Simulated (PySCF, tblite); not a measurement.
Isomers of C6H10N (doublet state), one GFN2-xTB conformer each. Single-point energies are computed at B3LYP/pcH-1 (PySCF, gas phase, no added dispersion term), electronic only. GFN2-xTB treats the open shell by occupation alone, and not every SCF solution was tested for stability.

```tsv
SMILES	GFN2-xTB relative energy (kcal/mol)
CC#C[C@@H](C)C[NH]	2.1
C#C[C@@H](CC)[N]C	0.0
```

Conformers: `[CH3:1][C:2]#[C:3][C@@H:4]([CH3:5])[CH2:6][NH:7]` (doublet state) with C3–C4–C6–N7 55°, C4–C6–N7–H -32°; `[CH:1]#[C:2][C@@H:3]([CH2:4][CH3:5])[N:6][CH3:7]` (doublet state) with C2–C3–C4–C5 62°, C2–C3–N6–C7 3°.

Task: What does B3LYP/pcH-1 give for the same structures?

Result: 
```csv
SMILES,B3LYP/pcH-1 E (Eh),B3LYP/pcH-1 (kcal/mol),GFN2-xTB (kcal/mol),point group
CC#C[C@@H](C)C[NH],-289.31260,0.0,2.1,C1
C#C[C@@H](CC)[N]C,-289.30027,7.7,0.0,C1
```

GFN2-xTB puts C#C[C@@H](CC)[N]C lowest instead. As drawn, the lower has an N–H bond, which the higher lacks.

Task: What happens when harmonic zero-point energies from GFN2-xTB frequencies are added?

Result: 
```csv
SMILES,ZPE (kcal/mol),electronic (kcal/mol),with ZPE (kcal/mol)
CC#C[C@@H](C)C[NH],88.1,0.0,0.0
C#C[C@@H](CC)[N]C,88.1,7.7,7.8
```

The zero-point energies span 0.0 kcal/mol. The order is unchanged.

Wall-clock times with 17 atoms in the input: PySCF (2 runs), 86 s to 2.4 min each. They ran on one thread of Intel Xeon at 2.5 GHz or Intel Xeon at 2.7 GHz. The times give a sense of scale. The hosts were shared with other jobs.
